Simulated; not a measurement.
`[SiH3]O[SiH2]Br` + H₂ → `[SiH3]Br` + silanol at 500 K and 1 bar (hydrogenolysis of the Si–O bond).

Isolated molecules relaxed with PBE0-D4/def2-TZVP; ΔE leaves out vibrations. CCSD(T)/CBS adds triple-zeta CCSD(T) − MP2 to the extrapolated MP2 energy (def2 sets, frozen cores). This one scheme is used for every species. For Br outer-core shells are correlated without core-valence functions, which leaves a few kJ/mol of doubt a bond. Scalar relativity is left out up to krypton. Each species was taken in one conformer, which may not be the lowest.

```json
{"species": "`[SiH3]O[SiH2]Br`", "CCSD(T)/CBS energy (Eh)": "-3229.78766", "H − E (kJ/mol)": "172.3", "S (J/(mol·K))": "437.1"}
{"species": "H₂", "CCSD(T)/CBS energy (Eh)": "-1.17544", "H − E (kJ/mol)": "41.0", "S (J/(mol·K))": "145.5"}
{"species": "`[SiH3]Br`", "CCSD(T)/CBS energy (Eh)": "-2864.23411", "H − E (kJ/mol)": "91.6", "S (J/(mol·K))": "294.2"}
{"species": "`O[SiH3]`", "CCSD(T)/CBS energy (Eh)": "-366.69042", "H − E (kJ/mol)": "127.4", "S (J/(mol·K))": "292.9"}
```

H − E and S are ideal-gas, rigid-rotor, harmonic terms from PBE0-D4/def2-TZVP, for one conformer and one mirror image of each species. The MP2-based limit puts H₂ 0.8 mEh under its directly extrapolated value; such offsets cancel only in part. 1 Eh = 2625.50 kJ/mol, R = 8.31446 J/(mol·K).

Problem. By hand: ΔE, ΔH, ΔS and ΔG.

Solution. ΔE = (-2864.23411) + (-366.69042) − (-3229.78766) − (-1.17544) = 0.03857 Eh = 101.3 kJ/mol. Δ(H − E) = 91.6 + 127.4 − 172.3 − 41.0 = 5.7, so ΔH = 107.0 kJ/mol. ΔS = 294.2 + 292.9 − 437.1 − 145.5 = 4.5 J/(mol·K). ΔG = 107.0 − 500 × (4.5)/1000 = 104.8 kJ/mol.

Problem. By hand: the equilibrium constant, and the temperature at which ΔG would vanish if ΔH and ΔS stayed fixed.

Solution. log₁₀ K = −ΔG/(RT ln 10) = -10.9. ΔG = 0 at ΔH/ΔS = 23778 K, far beyond where these terms or the molecules hold.

The number of gas molecules stays the same, so ΔS is small and ΔH decides. A doubt of 5 kJ/mol in ΔE shifts log₁₀ K by 0.5 here. Other conformers and mirror images would add mixing entropy, several J/(mol·K) or more a flexible species. Modes under 60 cm⁻¹, often nearly free rotors, make the harmonic entropy too high. These are equilibria of isolated gas molecules and say nothing of rates. Largest T1 diagnostic: 0.011 (customary marks: 0.02 for closed shells, 0.045 for open ones).

Wall times of runs on species here (2 to 9 atoms): PBE0-D4/def2-TZVP relaxation (4 runs), 0.15 to 25 s each on 2 to 4 threads, plus one NVIDIA H100 GPU for one of the runs; PBE0-D4/def2-TZVP vibrational analysis (4 runs), 0.15 to 53 s each on 2 to 4 threads, plus one NVIDIA H100 GPU for one of the runs. They ran on AMD EPYC 7R13 or Arm Neoverse V1 (where recorded). Some hosts and some GPUs were shared with other jobs. The program was a development build.
